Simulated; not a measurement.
The gradient vanishes at this geometry of SiHF (point group Cs).

```xyz
3

Si     0.0126    -0.0113     0.7102
H     -0.8060    -0.8705    -0.2967
F      0.7934     0.8819    -0.4135
```
Charge 0, spin multiplicity 1.

Q: Is this stationary point a minimum or a saddle point for PBE/def2-TZVP, restricted? Give the evidence from the Hessian.

A: Minimum. Harmonic wavenumbers (cm⁻¹): 804, 830, 1888.
